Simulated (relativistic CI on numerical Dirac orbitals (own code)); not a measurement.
## Inner-shell lines of Fl91+

Calculated at this level of theory: Dirac-Coulomb-Breit CI, orbitals from a KLI potential per configuration, model QED (radiative potential, 1s self-energy scaled to tabulated hydrogen-like ionisation energies up to Z = 110 and extrapolated), unscaled Slater integrals (own radial code, finite nucleus).

Configurations in the expansion (outside the closed core 1s2 2p6 3s2 3p6): 2s²3d⁵, 2s3d⁵4p. Levels of other configurations are missing.

The table holds the strongest lines. The upper levels have an inner-shell vacancy. Auger decay, open to those above the ionisation limit, is not computed, and radiative decays to configurations outside the model are missing too. Absolute energies can be off by a few tenths of a per cent, so close lines can change order. LS names give the leading component, which can be well under half, for lower levels too. Brackets number the levels in order of energy.

| λ (Å) | Upper | Lower | A (s⁻¹) | gA (s⁻¹) |
| --- | --- | --- | --- | --- |
| 0.308877 | 2s3d⁵4p ⁴D°7/2 [38] | 2s²3d⁵ ²D5/2 [1] | 1.22e+15 | 9.73e+15 |
| 0.308795 | 2s3d⁵4p ⁴H°13/2 [44] | 2s²3d⁵ ²H11/2 [3] | 1.22e+15 | 1.71e+16 |
| 0.308779 | 2s3d⁵4p ⁴G°11/2 [50] | 2s²3d⁵ ²G9/2 [6] | 9.74e+14 | 1.17e+16 |
| 0.30877 | 2s3d⁵4p ⁴F°9/2 [46] | 2s²3d⁵ ⁴G7/2 [4] | 1.09e+15 | 1.09e+16 |
| 0.308754 | 2s3d⁵4p ⁶P°7/2 [43] | 2s²3d⁵ ⁴P5/2 [2] | 1.13e+15 | 9.04e+15 |
| 0.30875 | 2s3d⁵4p ²G°9/2 [62] | 2s²3d⁵ ²G7/2 [8] | 1.11e+15 | 1.11e+16 |
| 0.308741 | 2s3d⁵4p ⁴F°7/2 [56] | 2s²3d⁵ ²D5/2 [7] | 1.06e+15 | 8.47e+15 |
| 0.308691 | 2s3d⁵4p ²F°5/2 [73] | 2s²3d⁵ ²D3/2 [10] | 1.22e+15 | 7.31e+15 |
| 0.308672 | 2s3d⁵4p ²K°15/2 [81] | 2s²3d⁵ ²I13/2 [14] | 1.22e+15 | 1.96e+16 |
| 0.308667 | 2s3d⁵4p ⁴H°13/2 [79] | 2s²3d⁵ ⁴G11/2 [12] | 1.11e+15 | 1.55e+16 |
| 0.308628 | 2s3d⁵4p ⁴G°11/2 [92] | 2s²3d⁵ ²H9/2 [19] | 1.12e+15 | 1.34e+16 |
| 0.308627 | 2s3d⁵4p ²H°11/2 [127] | 2s²3d⁵ ²G9/2 [25] | 1.22e+15 | 1.47e+16 |
| 0.308619 | 2s3d⁵4p ⁶P°7/2 [78] | 2s²3d⁵ ⁶S5/2 [11] | 1.03e+15 | 8.22e+15 |
| 0.308616 | 2s3d⁵4p ⁴G°11/2 [84] | 2s²3d⁵ ⁴G9/2 [15] | 6.06e+14 | 7.27e+15 |
| 0.308604 | 2s3d⁵4p ⁶G°7/2 [111] | 2s²3d⁵ ⁴F5/2 [22] | 1.02e+15 | 8.17e+15 |
| 0.308601 | 2s3d⁵4p ²G°9/2 [102] | 2s²3d⁵ ²G7/2 [20] | 1.07e+15 | 1.07e+16 |
| 0.308595 | 2s3d⁵4p ⁴H°13/2 [85] | 2s²3d⁵ ²I13/2 [14] | 6.42e+14 | 8.99e+15 |
| 0.30859 | 2s3d⁵4p ⁴G°7/2 [89] | 2s²3d⁵ ²F5/2 [17] | 1.12e+15 | 8.96e+15 |
| 0.308582 | 2s3d⁵4p ²F°7/2 [140] | 2s²3d⁵ ²D5/2 [27] | 1.22e+15 | 9.77e+15 |
| 0.308523 | 2s3d⁵4p ²G°9/2 [60] | 2s²3d⁵ ²H11/2 [3] | 8.96e+14 | 8.96e+15 |
| 0.308506 | 2s3d⁵4p ²I°13/2 [153] | 2s²3d⁵ ²H11/2 [29] | 1.22e+15 | 1.71e+16 |
| 0.308492 | 2s3d⁵4p ⁴G°11/2 [159] | 2s²3d⁵ ²G9/2 [32] | 9.85e+14 | 1.18e+16 |
| 0.308482 | 2s3d⁵4p ⁴G°9/2 [154] | 2s²3d⁵ ²F7/2 [30] | 1.11e+15 | 1.11e+16 |
| 0.308462 | 2s3d⁵4p ⁴D°7/2 [152] | 2s²3d⁵ ⁴P5/2 [28] | 1.12e+15 | 8.99e+15 |
| 0.308459 | 2s3d⁵4p ²G°9/2 [171] | 2s²3d⁵ ²G7/2 [34] | 1.15e+15 | 1.15e+16 |
| 0.308453 | 2s3d⁵4p ²F°7/2 [166] | 2s²3d⁵ ²D5/2 [33] | 1.02e+15 | 8.17e+15 |
| 0.308423 | 2s3d⁵4p ²G°7/2 [118] | 2s²3d⁵ ²H9/2 [19] | 8.95e+14 | 7.16e+15 |
| 0.308408 | 2s3d⁵4p ²K°13/2 [99] | 2s²3d⁵ ²I13/2 [14] | 5.72e+14 | 8.01e+15 |
| 0.308406 | 2s3d⁵4p ²F°5/2 [193] | 2s²3d⁵ ²D3/2 [36] | 1.22e+15 | 7.30e+15 |
| 0.308396 | 2s3d⁵4p ²F°7/2 [134] | 2s²3d⁵ ²G9/2 [25] | 1.20e+15 | 9.58e+15 |
| 0.308348 | 2s3d⁵4p ²H°11/2 [105] | 2s²3d⁵ ²I13/2 [14] | 1.04e+15 | 1.25e+16 |
| 0.308299 | 2s3d⁵4p ²F°7/2 [252] | 2s²3d⁵ ²D5/2 [37] | 1.23e+15 | 9.82e+15 |
| 0.308239 | 2s3d⁵4p ²G°9/2 [169] | 2s²3d⁵ ²H11/2 [29] | 9.81e+14 | 9.81e+15 |
| 0.299632 | 2s3d⁵4p ²I°13/2 [212] | 2s²3d⁵ ²H11/2 [3] | 4.98e+14 | 6.97e+15 |
| 0.299504 | 2s3d⁵4p ²K°15/2 [293] | 2s²3d⁵ ²I13/2 [14] | 5.23e+14 | 8.36e+15 |

Time and hardware: the run behind this took 0.64 s (wall time) on one thread (processor not recorded).
